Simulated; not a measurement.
Ca3+, 17 electrons, occupied as [Ne] 3s2 3p5 (the NIST ground configuration). Method: non-relativistic Kohn-Sham, TPSS, spin-unpolarised, spherical densities, point nucleus; meta-GGA in the generalised Kohn-Sham scheme; computed with a radial shooting solver on a logarithmic mesh with Libxc functionals.

Local quantities along the radius. ELF = 1/(1 + alpha^2) is the electron localisation function; alpha = (tau - tau_W)/tau_unif compares the Pauli kinetic energy density with that of the uniform gas; s = |grad rho|/(2 (3 pi^2)^(1/3) rho^(4/3)) is the reduced gradient; -r V(r) is the screened charge that the Kohn-Sham potential presents (atomic units); 4 pi r^2 rho is in e/bohr.

| r (bohr) | ELF | alpha | s | -r V(r) | 4 pi r^2 rho |
|---|---|---|---|---|---|
| 0.005477 | 1.000 | 0.01411 | 0.3980 | 19.79 | 1.613 |
| 0.006225 | 1.000 | 0.01469 | 0.4019 | 19.74 | 2.022 |
| 0.007075 | 1.000 | 0.01538 | 0.4064 | 19.69 | 2.525 |
| 0.008042 | 1.000 | 0.01621 | 0.4115 | 19.62 | 3.138 |
| 0.009213 | 1.000 | 0.01727 | 0.4178 | 19.54 | 3.930 |
| 0.01047 | 1.000 | 0.01850 | 0.4247 | 19.46 | 4.829 |
| 0.0119 | 1.000 | 0.01999 | 0.4326 | 19.37 | 5.891 |
| 0.01363 | 1.000 | 0.02198 | 0.4423 | 19.25 | 7.216 |
| 0.0155 | 0.999 | 0.02433 | 0.4529 | 19.13 | 8.655 |
| 0.01761 | 0.999 | 0.02732 | 0.4653 | 18.99 | 10.28 |
| 0.02002 | 0.999 | 0.03118 | 0.4796 | 18.84 | 12.07 |
| 0.02293 | 0.999 | 0.03660 | 0.4973 | 18.66 | 14.11 |
| 0.02607 | 0.998 | 0.04347 | 0.5169 | 18.46 | 16.10 |
| 0.02963 | 0.997 | 0.05287 | 0.5396 | 18.25 | 18.07 |
| 0.03367 | 0.996 | 0.06600 | 0.5661 | 18.02 | 19.92 |
| 0.03858 | 0.993 | 0.08626 | 0.5989 | 17.74 | 21.59 |
| 0.04384 | 0.987 | 0.1147 | 0.6345 | 17.46 | 22.75 |
| 0.04983 | 0.976 | 0.1578 | 0.6747 | 17.15 | 23.37 |
| 0.05664 | 0.952 | 0.2248 | 0.7186 | 16.81 | 23.39 |
| 0.06489 | 0.897 | 0.3387 | 0.7658 | 16.43 | 22.73 |
| 0.07375 | 0.794 | 0.5097 | 0.8038 | 16.03 | 21.56 |
| 0.08382 | 0.629 | 0.7683 | 0.8225 | 15.59 | 20.07 |
| 0.09603 | 0.434 | 1.143 | 0.7994 | 15.07 | 18.49 |
| 0.1091 | 0.305 | 1.511 | 0.7182 | 14.53 | 17.37 |
| 0.124 | 0.253 | 1.716 | 0.5836 | 13.98 | 16.96 |
| 0.141 | 0.276 | 1.620 | 0.4370 | 13.45 | 17.45 |
| 0.1615 | 0.380 | 1.278 | 0.3276 | 12.89 | 18.94 |
| 0.1836 | 0.533 | 0.9357 | 0.2915 | 12.34 | 20.92 |
| 0.2086 | 0.682 | 0.6834 | 0.3102 | 11.79 | 22.93 |
| 0.2371 | 0.783 | 0.5272 | 0.3653 | 11.22 | 24.27 |
| 0.2717 | 0.838 | 0.4394 | 0.4497 | 10.50 | 24.32 |
| 0.3088 | 0.855 | 0.4119 | 0.5496 | 9.812 | 22.76 |
| 0.3509 | 0.838 | 0.4404 | 0.6723 | 9.188 | 19.76 |
| 0.4021 | 0.750 | 0.5769 | 0.8282 | 8.577 | 15.59 |
| 0.457 | 0.533 | 0.9369 | 0.9764 | 8.003 | 11.59 |
| 0.5194 | 0.246 | 1.750 | 1.035 | 7.404 | 8.336 |
| 0.5903 | 0.115 | 2.772 | 0.8477 | 6.740 | 6.384 |
| 0.6763 | 0.133 | 2.551 | 0.4518 | 6.293 | 5.813 |
| 0.7686 | 0.328 | 1.430 | 0.2559 | 5.947 | 6.251 |
| 0.8736 | 0.653 | 0.7288 | 0.2782 | 5.643 | 6.936 |
| 0.9929 | 0.826 | 0.4582 | 0.4032 | 5.300 | 7.220 |
| 1.138 | 0.877 | 0.3748 | 0.5659 | 4.730 | 6.732 |
| 1.293 | 0.877 | 0.3753 | 0.7521 | 4.416 | 5.616 |
| 1.469 | 0.846 | 0.4271 | 1.002 | 4.196 | 4.149 |
| 1.67 | 0.773 | 0.5420 | 1.360 | 3.948 | 2.681 |
| 1.913 | 0.621 | 0.7816 | 1.920 | 3.649 | 1.441 |
| 2.175 | 0.401 | 1.222 | 2.726 | 3.511 | 0.6916 |
| 2.472 | 0.183 | 2.112 | 4.043 | 3.482 | 0.2849 |
| 2.832 | 0.052 | 4.271 | 6.555 | 3.420 | 0.09174 |
| 3.218 | 0.011 | 9.469 | 11.05 | 3.315 | 0.02566 |
| 3.658 | 0.002 | 24.29 | 20.05 | 3.207 | 0.005713 |
| 4.157 | 0.000 | 73.36 | 39.47 | 3.122 | 0.0009852 |
| 4.763 | 0.000 | 290.7 | 89.83 | 3.062 | 0.0001111 |

On this mesh the ELF has minima near r = 0.12, 0.59 bohr, which separate the shells, and maxima near 0.31 (0.85), 1.1 (0.88).

Self-consistent cycle (total energy in hartree, residual of the potential): 1: -673.414437, 5e+00; 2: -674.471709, 3e+00; 3: -675.043713, 3e-01; 4: -675.044302, 7e-02; 5: -675.044692, 2e-03; 6: -675.044693, 3e-04; 7: -675.044693, 5e-05; 8: -675.044693, 4e-06; 9: -675.044693, 2e-06.

Cost: the calculation behind this took 0.06 s on one thread of Arm Neoverse V2. The host was shared, so the time is rough.
